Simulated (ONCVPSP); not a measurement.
Building the ONCV potential for U (Z = 92) (PBE, scalar-relativistic).

* Element: uranium (U)
* Generator: ONCVPSP 4.0.1
* Type: optimised norm-conserving Vanderbilt (ONCV)
* Functional: PBE
* Relativity: scalar-relativistic
* Frozen core: [Xe] 4f14 5d10
* Valence charge: 14
* Reference configuration: 5f3 6s2 6p6 6d1 7s1 7p1
* Partial waves: 6s+7s: rc 2.65 bohr, ncon 4, nbas 7, qcut 4.6 1/bohr, 2 projectors; 6p+7p: rc 2.95 bohr, ncon 3, nbas 7, qcut 5 1/bohr, 2 projectors; 6d: rc 3.25 bohr, ncon 4, nbas 9, qcut 5.1 1/bohr, 3 projectors, debl 3.7 Ha; 5f: rc 1.70 bohr, ncon 4, nbas 8, qcut 8.1 1/bohr, 1 projector
* Local potential: polynomial inside 1.35 bohr (lpopt 5, dvloc0 0 Ha)
* Core correction: polynomial model core, fcfact 0.65

Problem. Does the generator finish with these settings?

Solution. Yes, a potential is produced and its reference levels are reproduced.

Problem. Estimate the cutoffs (Ha) at which the residual kinetic energy of the hardest occupied pseudo-wave falls to 1 and 0.1 mHa per electron.

Solution. 32 Ha and 82 Ha.

Problem. What does a ghost test show?

Solution. Ghosts flagged at negative energy: s at -85.9 eV; GHOST(+) flagged for p at 11.1 eV, d at 223.2 eV. A true bound ghost makes a file unfit for plane-wave use.

Problem. Which valence shell sets the plane-wave cutoff?

Solution. 5f: 32 Ha for 1 mHa per electron, against 7 Ha for 7s.

Problem. Tests: 5f3 6s2 6p6 6d1 7s2 7p0; 5f3 6s2 6p6 6d1 7s1 7p0; 5f3 6s2 6p6 6d1 7s0 7p0; 5f2 6s2 6p6 6d2 7s1 7p0. Which has the largest error in its energy relative to the reference configuration, and how large is it?

Solution. 5f2 6s2 6p6 6d2 7s1 7p0, with +76 meV (all-electron minus pseudo) on +6.13 eV.

Timing: the ONCVPSP run behind this took 8.9 s of wall time on one thread (processor not recorded).
